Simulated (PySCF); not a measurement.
Isomers of C3H11NOSi2, mass 133.038 u with the commonest isotopes. Method: B3LYP/def2-SVPD in PySCF (dipole) on a GFN2-xTB geometry, gas phase. One conformer each, none proved a minimum here; rigid rotors.

Question: Order these by radius of gyration √(Σ m r²/M), largest first.
A. `[CH3:1][NH:2][SiH2:3][C:4](=[O:5])[SiH2:6][CH3:7]` with C1–N2–Si3–C4 -60°, N2–Si3–C4–O5 37°, Si3–C4–Si6–C7 -46°
B. `[CH2:1]=[C:2]([CH3:3])[SiH2:4][NH:5][SiH2:6][OH:7]` with C1–C2–Si4–N5 -17°, C2–Si4–N5–Si6 169°, Si4–N5–Si6–O7 27°, N5–Si6–O7–H 46°
C. `[CH3:1][O:2][SiH2:3]/[CH:4]=[CH:5]/[SiH2:6][NH2:7]` with C1–O2–Si3–C4 -57°, O2–Si3–C4–C5 155°, C4–C5–Si6–N7 160°, C5–Si6–N7–H -47° and 175°
D. `[CH3:1][O:2][SiH2:3]/[CH:4]=[CH:5]\[SiH2:6][NH2:7]` with C1–O2–Si3–C4 -57°, O2–Si3–C4–C5 -43°, C4–C5–Si6–N7 -177°, C5–Si6–N7–H 49° and -175°
E. `[CH2:1]=[CH:2][CH2:3][Si@@H:4]([OH:5])[SiH2:6][NH2:7]` with C1–C2–C3–Si4 -101°, C2–C3–Si4–O5 -56°, C3–Si4–O5–H -52°, C3–Si4–Si6–N7 -165°, Si4–Si6–N7–H 45° and -177°

Answer: C (2.708 Å), B (2.391 Å), A (2.312 Å), D (2.216 Å), E (2.154 Å).

Question: Order these by out-of-plane moment Σ m c² = (Ia + Ib − Ic)/2, smallest first.
A. `[CH3:1][NH:2][SiH2:3][C:4](=[O:5])[SiH2:6][CH3:7]` with C1–N2–Si3–C4 -60°, N2–Si3–C4–O5 37°, Si3–C4–Si6–C7 -46°
B. `[CH3:1][O:2][SiH2:3]/[CH:4]=[CH:5]/[SiH2:6][NH2:7]` with C1–O2–Si3–C4 -57°, O2–Si3–C4–C5 155°, C4–C5–Si6–N7 160°, C5–Si6–N7–H -47° and 175°
C. `[CH3:1][O:2][SiH2:3]/[CH:4]=[CH:5]\[SiH2:6][NH2:7]` with C1–O2–Si3–C4 -57°, O2–Si3–C4–C5 -43°, C4–C5–Si6–N7 -177°, C5–Si6–N7–H 49° and -175°
D. `[NH2:1][Si@@H:2]([O:3][SiH3:4])[CH:5]1[CH2:6][CH2:7]1` with H–N1–Si2–O3 46° and -174°, N1–Si2–O3–Si4 30°, N1–Si2–C5–C6 148°
E. `[CH2:1]=[CH:2][CH2:3][Si@@H:4]([OH:5])[SiH2:6][NH2:7]` with C1–C2–C3–Si4 -101°, C2–C3–Si4–O5 -56°, C3–Si4–O5–H -52°, C3–Si4–Si6–N7 -165°, Si4–Si6–N7–H 45° and -177°
F. `[CH2:1]=[C:2]([CH3:3])[Si@H:4]([NH2:5])[O:6][SiH3:7]` with C1–C2–Si4–N5 129°, C2–Si4–N5–H -165° and 57°, C2–Si4–O6–Si7 42°
G. `[CH2:1]=[C:2]([CH3:3])[SiH2:4][NH:5][SiH2:6][OH:7]` with C1–C2–Si4–N5 -17°, C2–Si4–N5–Si6 169°, Si4–N5–Si6–O7 27°, N5–Si6–O7–H 46°

Answer: G (9.49 u·Å²), A (25.80 u·Å²), F (26.97 u·Å²), D (28.56 u·Å²), B (33.21 u·Å²), C (39.69 u·Å²), E (49.78 u·Å²).

Question: Order these by rotational constant B, largest first.
A. `[CH3:1][NH:2][SiH2:3][C:4](=[O:5])[SiH2:6][CH3:7]` with C1–N2–Si3–C4 -60°, N2–Si3–C4–O5 37°, Si3–C4–Si6–C7 -46°
B. `[CH2:1]=[C:2]([CH3:3])[Si@H:4]([NH2:5])[O:6][SiH3:7]` with C1–C2–Si4–N5 129°, C2–Si4–N5–H -165° and 57°, C2–Si4–O6–Si7 42°
C. `[CH2:1]=[C:2]([CH3:3])[SiH2:4][NH:5][SiH2:6][OH:7]` with C1–C2–Si4–N5 -17°, C2–Si4–N5–Si6 169°, Si4–N5–Si6–O7 27°, N5–Si6–O7–H 46°
D. `[CH3:1][O:2][SiH2:3]/[CH:4]=[CH:5]/[SiH2:6][NH2:7]` with C1–O2–Si3–C4 -57°, O2–Si3–C4–C5 155°, C4–C5–Si6–N7 160°, C5–Si6–N7–H -47° and 175°
E. `[CH2:1]=[CH:2][CH2:3][Si@@H:4]([OH:5])[SiH2:6][NH2:7]` with C1–C2–C3–Si4 -101°, C2–C3–Si4–O5 -56°, C3–Si4–O5–H -52°, C3–Si4–Si6–N7 -165°, Si4–Si6–N7–H 45° and -177°
F. `[CH3:1][O:2][SiH2:3]/[CH:4]=[CH:5]\[SiH2:6][NH2:7]` with C1–O2–Si3–C4 -57°, O2–Si3–C4–C5 -43°, C4–C5–Si6–N7 -177°, C5–Si6–N7–H 49° and -175°

Answer: B (1131 MHz), E (1109 MHz), F (978.6 MHz), A (849.6 MHz), C (763.3 MHz), D (560.0 MHz).

```
                SMILES  point group  Ia (u·Å²)  Ib (u·Å²)  Ic (u·Å²)      κ  μa (D)  μb (D)  μc (D)
  CO[SiH2]/C=C\[SiH2]N           C1     176.73     516.44     613.79  -0.85    1.08    0.40    0.72
N[Si@@H](O[SiH3])C1CC1           C1     157.39     525.63     625.89  -0.87    0.64    0.97    0.34
  CO[SiH2]/C=C/[SiH2]N           C1     106.65     902.49     942.73  -0.99    1.09    1.45    1.33
  CN[SiH2]C(=O)[SiH2]C           C1     142.37     594.83     685.60  -0.92    0.47    1.61    0.76
 C=CC[Si@@H](O)[SiH2]N           C1     210.98     455.87     567.29  -0.71    0.48    0.89    0.64
  C=C(C)[SiH2]N[SiH2]O           C1     107.83     662.07     750.93  -0.95    1.64    0.46    1.01
C=C(C)[Si@H](N)O[SiH3]           C1     187.16     446.73     579.97  -0.72    1.00    0.85    0.39
```

Time and hardware: 7 timed runs behind this (TDDFT B3LYP/def2-SVPD; inputs of 18 atoms) took 52 to 99 s of wall time each (median 85 s), on one thread of Arm Neoverse N1 or Intel Xeon Platinum 8259CL. The hosts were shared, so the times are rough.
